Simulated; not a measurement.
All-electron atom: Nb I in [Kr] 4d4 5s1.

Method: Dirac Kohn-Sham, PBEsol, spin-unpolarised, spherical densities, point nucleus; open shells fill j = l - 1/2 first; computed with a radial shooting solver on a logarithmic mesh with Libxc functionals.

Energy parts (hartree):
| part | energy |
|---|---|
| total | -3818.00901 |
| kinetic | 3951.92394 |
| electron-nucleus | -9223.06734 |
| Hartree | 1569.86801 |
| exchange-correlation | -116.73362 |

Orbitals (lengths in bohr, moments of r in powers of bohr):
| orbital | occ. | eigenvalue (hartree) | <r> |
|---|---|---|---|
| 1s1/2 | 2 | -690.4333 | 0.03611 |
| 2s1/2 | 2 | -96.55592 | 0.1578 |
| 2p1/2 | 2 | -88.62613 | 0.1346 |
| 2p3/2 | 4 | -85.10980 | 0.1391 |
| 3s1/2 | 2 | -16.09598 | 0.4434 |
| 3p1/2 | 2 | -13.11108 | 0.4388 |
| 3p3/2 | 4 | -12.54128 | 0.4494 |
| 3d3/2 | 4 | -7.26593 | 0.4311 |
| 3d5/2 | 6 | -7.15981 | 0.4346 |
| 4s1/2 | 2 | -2.13847 | 1.159 |
| 4p1/2 | 2 | -1.31544 | 1.283 |
| 4p3/2 | 4 | -1.23806 | 1.315 |
| 4d3/2 | 4 | -0.11305 | 2.205 |
| 4d5/2 | 0 | -0.10740 | 2.241 |
| 5s1/2 | 1 | -0.14651 | 3.710 |

The highest occupied level is 4d3/2 at -3.076 eV. The density falls to 0.001 e/bohr^3 at r = 4.82 bohr. Summed over all electrons, <r^2> = 59.74 bohr^2, which gives a Langevin (diamagnetic) susceptibility term of -47.3 x 10^-6 cm^3/mol. For comparison, the ionisation energy in NIST's Atomic Spectra Database is 6.759 eV (measured). In exact Kohn-Sham theory the highest level is minus the ionisation energy, but local and semilocal functionals leave it too shallow, through self-interaction and a potential that decays too fast; potentials with the right tail come closer.

Beside tabulated values, note that spin-unpolarised runs miss the spin-polarisation part of the exchange energy of open shells.

Timing: the calculation behind this took 0.15 s (wall time) on one thread (processor not recorded).
